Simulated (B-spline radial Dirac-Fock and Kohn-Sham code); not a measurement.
## X-ray form factors of berkelium in several charge states

Method: relativistic Hartree-Fock (Dirac-Fock) wave functions, averaged over the configuration. Computed with an atomic code on a B-spline grid.

Configurations: Bk⁵⁸⁺ [Kr] 4d3; Bk⁵⁹⁺ [Kr] 4d2; Bk⁶⁰⁺ [Kr] 4d1; Bk⁶¹⁺ [Ar] 3d10 4s2 4p6. The first column is f₀ of Bk⁵⁸⁺, the others are differences from it.

| s (Å⁻¹) | Bk⁵⁸⁺ | Δ Bk⁵⁹⁺ | Δ Bk⁶⁰⁺ | Δ Bk⁶¹⁺ |
| --- | --- | --- | --- | --- |
| 0 | 39.000 | -1.000 | -2.000 | -3.000 |
| 0.05 | 38.975 | -0.998 | -1.996 | -2.995 |
| 0.1 | 38.898 | -0.993 | -1.985 | -2.978 |
| 0.15 | 38.772 | -0.983 | -1.967 | -2.951 |
| 0.2 | 38.597 | -0.971 | -1.942 | -2.914 |
| 0.25 | 38.373 | -0.955 | -1.910 | -2.866 |
| 0.3 | 38.102 | -0.935 | -1.872 | -2.809 |
| 0.35 | 37.787 | -0.913 | -1.827 | -2.743 |
| 0.4 | 37.429 | -0.887 | -1.776 | -2.668 |
| 0.45 | 37.030 | -0.859 | -1.721 | -2.585 |
| 0.5 | 36.593 | -0.829 | -1.660 | -2.495 |
| 0.6 | 35.616 | -0.762 | -1.527 | -2.297 |
| 0.7 | 34.520 | -0.688 | -1.381 | -2.080 |
| 0.8 | 33.332 | -0.611 | -1.228 | -1.851 |
| 0.9 | 32.076 | -0.532 | -1.071 | -1.617 |
| 1 | 30.777 | -0.454 | -0.915 | -1.384 |
| 1.1 | 29.459 | -0.378 | -0.765 | -1.158 |
| 1.2 | 28.143 | -0.307 | -0.622 | -0.946 |
| 1.4 | 25.592 | -0.183 | -0.374 | -0.573 |
| 1.6 | 23.238 | -0.089 | -0.184 | -0.286 |
